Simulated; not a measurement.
Bk64+, 33 electrons, occupied as [Ar] 3d10 4s2 4p3. Calculated with a radial shooting solver on a logarithmic mesh with Libxc functionals: scalar-relativistic Kohn-Sham, exchange-only LDA, spin-polarised, spherical densities, point nucleus; open shells are filled with parallel spins first (spin-orbit coupling, left out, can overturn this in heavy ions).

Unscreened Slater integrals over Kohn-Sham orbitals (eV). They are taken over the spin-up orbitals.

\begin{tabular}{lr}
integral & value \\ \hline
F0(4p,4p) & 87.255 \\
F2(4p,4p) & 45.001 \\
F0(4p,4s) & 89.305 \\
G1(4p,4s) & 59.324 \\
F0(4p,3d) & 110.06 \\
F2(4p,3d) & 32.808 \\
G1(4p,3d) & 10.598 \\
G3(4p,3d) & 10.839 \\
F0(4p,3p) & 108.26 \\
F2(4p,3p) & 34.867 \\
G0(4p,3p) & 9.6415 \\
G2(4p,3p) & 11.515 \\
F0(4s,4s) & 91.633 \\
F0(4s,3d) & 113.99 \\
G2(4s,3d) & 11.564 \\
F0(4s,3p) & 112.03 \\
G1(4s,3p) & 11.882 \\
F0(3d,3d) & 195.39 \\
F2(3d,3d) & 100.33 \\
F4(3d,3d) & 64.737 \\
F0(3d,3p) & 183.12 \\
F2(3d,3p) & 87.994 \\
G1(3d,3p) & 95.652 \\
G3(3d,3p) & 63.487 \\
F0(3p,3p) & 176.22 \\
F2(3p,3p) & 87.662 \\
\end{tabular}

Derived for the open shells (J is the average intra-shell exchange parameter used in DFT+U). 4p: J = F2/5 = 9.000 eV.

The calculation behind this needed 0.17 s (wall time) on one thread (processor not recorded).
